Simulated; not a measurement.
Reaction (substitution at a C–Ge bond): `C=[CH][GeH2][OH]` + `N=C[SeH]` → `C=C/N=C\[SeH]` + `[OH][GeH3]`

Program: an electronic-structure code. Geometries: PBE0-D4/def2-TZVP. ΔE: electronic, gas phase. CBS: MP2 limit from def2 TZ/QZ plus the TZ coupled-cluster correction, frozen cores. Functionals use def2-TZVPP. For Ge, Se outer-core shells are correlated without core-valence functions, which leaves a few kJ/mol of doubt a bond. Scalar relativity is left out up to krypton. One conformer a species, not always the lowest.

`C=[CH][GeH2][OH]`:

Cartesian coordinates in Å:
```
C -1.384 0.768 0.503
C -0.228 0.312 0.969
Ge 1.143 -0.384 -0.210
O 0.463 -0.502 -1.857
H -2.158 1.155 1.160
H -1.602 0.777 -0.562
H -0.043 0.325 2.041
H 1.611 -1.778 0.262
H 2.339 0.566 -0.359
H -0.144 -1.239 -1.947
```

`N=C[SeH]`:

Z-matrix (Å, degrees):
```
C
Se 1 1.903
N 1 1.257 2 119.6
H 1 1.094 2 114.0 3 180.0
H 2 1.468 1 94.0 3 -180.0
H 3 1.018 1 111.3 2 -180.0
```

`C=C/N=C\[SeH]`:

Z-matrix (Å, degrees):
```
C
C 1 1.330
H 1 1.084 2 121.6
H 1 1.082 2 120.3 3 177.4
N 2 1.389 1 125.1 3 -1.3
H 2 1.087 1 121.0 3 -176.2
C 5 1.255 2 122.4 1 63.0
Se 7 1.923 5 126.1 2 1.8
H 7 1.088 5 119.8 2 -178.0
H 8 1.469 7 91.7 5 169.6
```

`[OH][GeH3]`:

Z-matrix (Å, degrees):
```
Ge
O 1 1.783
H 1 1.531 2 104.3
H 1 1.541 2 109.9 3 119.6
H 1 1.541 2 109.9 3 -119.6
H 2 0.959 1 112.7 3 180.0
```

```tsv
species	PBE-D4 energy (Eh)
`C=[CH][GeH2][OH]`	-2231.60108
`N=C[SeH]`	-2495.75571
`C=C/N=C\[SeH]`	-2573.08156
`[OH][GeH3]`	-2154.27249
```

Work out ΔE.

ΔE = (-2573.08156) + (-2154.27249) − (-2231.60108) − (-2495.75571) = 0.00274 Eh = +7.2 kJ/mol. CCSD(T)/CBS gives +23.2 kJ/mol.

Largest T1 diagnostic among the species: 0.013.

In def2-TZVPP, CCSD(T) changes the Hartree–Fock value by −6.4 kJ/mol (the triples alone add −3.7 kJ/mol) and MP2 changes it by −10.4 kJ/mol. From PBE to PBE0 (25 % exact exchange), in def2-TZVPP and without D4, ΔE moves by +5.7 kJ/mol. The D4 term adds −3.9 kJ/mol with B3LYP and −2.0 kJ/mol with PBE0; it sums over pairs of atoms, weighted by their polarisabilities, and B3LYP, whose exchange is more repulsive, gets the larger term.

B3LYP here is the variant with VWN-RPA as its local correlation; programs differ in this.

Wall-clock times of runs on species here (6 to 10 atoms): PBE-D4/def2-TZVPP single point (4 runs), 0.4 to 2.8 s each; PBE0-D4/def2-TZVPP single point (4 runs), 0.4 to 3.6 s each; PBE0-D4/def2-TZVP relaxation (4 runs), 2.2 to 45 s each; PBE0-D4/def2-TZVP vibrational analysis (2 runs), 11 to 45 s each; CCSD(T)/def2-TZVPP single point (4 runs), 2.5 s to 3.8 min each. They ran on 2 to 4 threads of various Arm Neoverse and Intel Xeon processors. The hosts were shared, so the times are rough. The program was a development build.
